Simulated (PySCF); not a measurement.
**C 1s core levels and what the atom is bonded to**

Gas-phase molecules, one conformer each, relaxed by PBE0-D3(BJ)/def2-SVP with no frequency check. Core levels by delta-SCF with SCAN, pcX-2 on the ionised atom and pcseg-1 elsewhere, spin-free X2C; energies from the vacuum level.

| structure (SMILES) | C bonded to | mean electronegativity of these (Pauling) | C 1s (eV) |
| --- | --- | --- | --- |
| [GeH3][CH2][GeH3] | 2 Ge + 2 H | 2.10 | 290.09 |
| [CH3][GeH3] | 1 Ge + 3 H | 2.15 | 290.42 |
| OC(F)(C[SiH3])C[SiH3] | 1 C + 1 Si + 2 H | 2.21 | 290.40 |
| C[CH2][GeH3] | 1 C + 1 Ge + 2 H | 2.24 | 290.34 |
| CC(F)(N[SiH3])O[SiH3] | 1 C + 3 H | 2.29 | 291.02 |
| O[C](O)([GeH3])[O][GeH3] | 1 Ge + 3 O | 3.08 | 294.52 |
| OC(O)F | 1 F + 2 O + 1 H | 3.26 | 296.60 |
| [OH][Ga]([OH])[C](F)(F)F | 3 F + 1 Ga | 3.44 | ? |
| FC(F)(F)N1BNBNB1 | 3 F + 1 N | 3.75 | 298.99 |

**Question.** Fit a straight line to the complete rows and predict the core level of C in [OH][Ga]([OH])[C](F)(F)F, bonded to 3 F + 1 Ga.

**Answer.** E = 278.490 + 5.43·χ (8 points, rms 0.33 eV, correlation 0.995). At 3.44 this gives 297.17 eV; the calculation itself gave 297.75 eV, so the fit is off by 0.58.

For scale, for [OH][Ga]([OH])[C](F)(F)F: hardware: 1 thread of Arm Neoverse N1 (aarch64), shared host; wall time 52 s, peak memory 0.51 GiB, launched as `OMP_NUM_THREADS=1 python cluster_run.py task.json out`.
